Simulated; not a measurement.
`C[S][Mg][Br]` + CH₃SH → `C[S][Mg][S]C` + HBr at 400 K and 1 bar (ligand exchange at a Mg–Br bond).

Gas-phase electronic energies from the program, PBE0-D4/def2-TZVP geometries. CCSD(T)/CBS adds triple-zeta CCSD(T) − MP2 to the extrapolated MP2 energy (def2 sets, frozen cores). This one scheme is used for every species. For Br, Mg outer-core shells are correlated without core-valence functions, which leaves a few kJ/mol of doubt a bond. Scalar relativity is left out up to krypton. Each species was taken in one conformer, which may not be the lowest.

```json
{"species": "`C[S][Mg][Br]`", "CCSD(T)/CBS energy (Eh)": "-3210.96164", "H − E (kJ/mol)": "134.0", "S (J/(mol·K))": "388.5"}
{"species": "CH₃SH", "CCSD(T)/CBS energy (Eh)": "-438.22835", "H − E (kJ/mol)": "138.7", "S (J/(mol·K))": "269.4"}
{"species": "`C[S][Mg][S]C`", "CCSD(T)/CBS energy (Eh)": "-1075.23486", "H − E (kJ/mol)": "243.4", "S (J/(mol·K))": "451.3"}
{"species": "HBr", "CCSD(T)/CBS energy (Eh)": "-2573.91920", "H − E (kJ/mol)": "27.6", "S (J/(mol·K))": "207.2"}
```

H − E and S are ideal-gas, rigid-rotor, harmonic terms from PBE0-D4/def2-TZVP, for one conformer and one mirror image of each species. 1 Eh = 2625.50 kJ/mol, R = 8.31446 J/(mol·K).

Task: By hand: ΔE, ΔH, ΔS and ΔG.

Result: ΔE = (-1075.23486) + (-2573.91920) − (-3210.96164) − (-438.22835) = 0.03593 Eh = 94.3 kJ/mol. Δ(H − E) = 243.4 + 27.6 − 134.0 − 138.7 = -1.7, so ΔH = 92.6 kJ/mol. ΔS = 451.3 + 207.2 − 388.5 − 269.4 = 0.6 J/(mol·K). ΔG = 92.6 − 400 × (0.6)/1000 = 92.4 kJ/mol.

Task: By hand: the equilibrium constant, and the temperature at which ΔG would vanish if ΔH and ΔS stayed fixed.

Result: log₁₀ K = −ΔG/(RT ln 10) = -12.1. ΔG = 0 at ΔH/ΔS = 154333 K, far beyond where these terms or the molecules hold.

The number of gas molecules stays the same, so ΔS is small and ΔH decides. A doubt of 5 kJ/mol in ΔE shifts log₁₀ K by 0.7 here. Other conformers and mirror images would add mixing entropy, several J/(mol·K) or more a flexible species. Modes under 60 cm⁻¹, often nearly free rotors, make the harmonic entropy too high. These are equilibria of isolated gas molecules and say nothing of rates. Largest T1 diagnostic: 0.009 (customary marks: 0.02 for closed shells, 0.045 for open ones).

Wall times of runs on species here (2 to 11 atoms): PBE0-D4/def2-TZVP relaxation (4 runs), 2.5 to 74 s each; PBE0-D4/def2-TZVP vibrational analysis (4 runs), 3.5 to 94 s each. They ran on 2 to 4 threads of various AMD EPYC, Arm Neoverse and Intel Xeon processors. The hosts were shared with other jobs. The program was a development build.
